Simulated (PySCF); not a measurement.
In(Cl)(OH)2(OH2) (ClH4InO3), SMILES O.[OH][In]([OH])[Cl] (of its parts, which are bonded in the computed structure), neutral, multiplicity 1.

Geometry optimised at PBE-D3(BJ)/def2-SVP. The geometry has at least one imaginary mode, so it is a saddle point at that level. The structure was generated by enumeration; whether it is a known compound was not checked. The def2 effective core potentials stand for the cores of In; spin–orbit coupling is left out. One conformer was computed; it need not be the lowest.

Method: PBE-D3(BJ)/def2-SVP run with PySCF.

Frequencies are harmonic and unscaled.

Computed vibrational spectrum:
```json
[
 {"mode": "1", "ν (cm⁻¹)": "84i", "IR (km/mol)": "0.1", "moving atoms (share of kinetic energy)": "O 67 %, H 21 %, In 10 %"},
 {"mode": "2", "ν (cm⁻¹)": "75", "IR (km/mol)": "0.5", "moving atoms (share of kinetic energy)": "O 47 %, Cl 28 %, In 19 %"},
 {"mode": "3", "ν (cm⁻¹)": "96", "IR (km/mol)": "13.4", "moving atoms (share of kinetic energy)": "O 46 %, Cl 32 %, In 15 %"},
 {"mode": "4", "ν (cm⁻¹)": "118", "IR (km/mol)": "21.3", "moving atoms (share of kinetic energy)": "O 77 %, H 11 %, In 10 %"},
 {"mode": "5", "ν (cm⁻¹)": "164", "IR (km/mol)": "50.1", "moving atoms (share of kinetic energy)": "O 70 %, In 18 %, H 10 %"},
 {"mode": "6", "ν (cm⁻¹)": "211", "IR (km/mol)": "3.6", "moving atoms (share of kinetic energy)": "H 89 %, O 11 %"},
 {"mode": "7", "ν (cm⁻¹)": "223", "IR (km/mol)": "93.9", "moving atoms (share of kinetic energy)": "H 81 %, O 18 %"},
 {"mode": "8", "ν (cm⁻¹)": "284", "IR (km/mol)": "33.0", "moving atoms (share of kinetic energy)": "O 71 %, H 16 %, In 9 %"},
 {"mode": "9", "ν (cm⁻¹)": "349", "IR (km/mol)": "40.8", "moving atoms (share of kinetic energy)": "Cl 75 %, In 18 %"},
 {"mode": "10", "ν (cm⁻¹)": "474", "IR (km/mol)": "44.2", "moving atoms (share of kinetic energy)": "H 87 %, O 13 %"},
 {"mode": "11", "ν (cm⁻¹)": "551", "IR (km/mol)": "34.6", "moving atoms (share of kinetic energy)": "O 88 %, In 10 %"},
 {"mode": "12", "ν (cm⁻¹)": "572", "IR (km/mol)": "91.4", "moving atoms (share of kinetic energy)": "O 79 %, In 15 %"},
 {"mode": "13", "ν (cm⁻¹)": "693", "IR (km/mol)": "442.9", "moving atoms (share of kinetic energy)": "H 89 %, O 10 %"},
 {"mode": "14", "ν (cm⁻¹)": "714", "IR (km/mol)": "6.4", "moving atoms (share of kinetic energy)": "H 91 %, O 9 %"},
 {"mode": "15", "ν (cm⁻¹)": "784", "IR (km/mol)": "33.5", "moving atoms (share of kinetic energy)": "H 94 %"},
 {"mode": "16", "ν (cm⁻¹)": "809", "IR (km/mol)": "129.2", "moving atoms (share of kinetic energy)": "H 93 %"},
 {"mode": "17", "ν (cm⁻¹)": "1583", "IR (km/mol)": "47.8", "moving atoms (share of kinetic energy)": "H 93 %"},
 {"mode": "18", "ν (cm⁻¹)": "3481", "IR (km/mol)": "43.7", "moving atoms (share of kinetic energy)": "H 96 %"},
 {"mode": "19", "ν (cm⁻¹)": "3564", "IR (km/mol)": "141.0", "moving atoms (share of kinetic energy)": "H 93 %"},
 {"mode": "20", "ν (cm⁻¹)": "3721", "IR (km/mol)": "86.0", "moving atoms (share of kinetic energy)": "H 94 %"},
 {"mode": "21", "ν (cm⁻¹)": "3722", "IR (km/mol)": "1.7", "moving atoms (share of kinetic energy)": "H 94 %"}
]
```
